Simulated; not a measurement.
O V, configuration [He] 2s2. Calculated with a radial shooting solver on a logarithmic mesh with Libxc functionals: non-relativistic Kohn-Sham, PBE, spin-polarised, spherical densities, point nucleus.

Normalised radial functions P(r) = r R(r), r in bohr:

r             1s       2s
0.006275  0.2583   0.0743
0.007665  0.3119   0.0897
0.009287  0.3731   0.1072
0.01134   0.4483   0.1288
0.01385   0.5366   0.1541
0.01679   0.6351   0.1823
0.0205    0.7530   0.2159
0.02504   0.8869   0.2540
0.03059   1.0364   0.2962
0.03706   1.1927   0.3397
0.04527   1.3647   0.3867
0.05529   1.5396   0.4328
0.067     1.7008   0.4725
0.08183   1.8486   0.5035
0.09995   1.9594   0.5167
0.1211    2.0139   0.5042
0.1479    1.9995   0.4554
0.1807    1.8998   0.3605
0.2207    1.7117   0.2125
0.2674    1.4583   0.0195
0.3266    1.1444  -0.2265
0.3989    0.8182  -0.4977
0.4833    0.5333  -0.7504
0.5903    0.2998  -0.9652
0.721     0.1434  -1.0837
0.8736    0.0586  -1.0748
1.067     0.0182  -0.9371
1.303     0.0042  -0.7086
1.592     0.0007  -0.4567
1.929     0.0001  -0.2512
2.356     0.0000  -0.1080
2.877     0.0000  -0.0353

1s: eigenvalue -620.01 eV, 0 radial nodes, <r> = 0.199 bohr, 90 % of the charge inside 0.356 bohr. 2s: eigenvalue -102.64 eV, 1 radial node at r = 0.272 bohr, <r> = 0.932 bohr, 90 % of the charge inside 1.43 bohr.

The run behind this needed 0.05 s of wall time on one thread (processor not recorded).
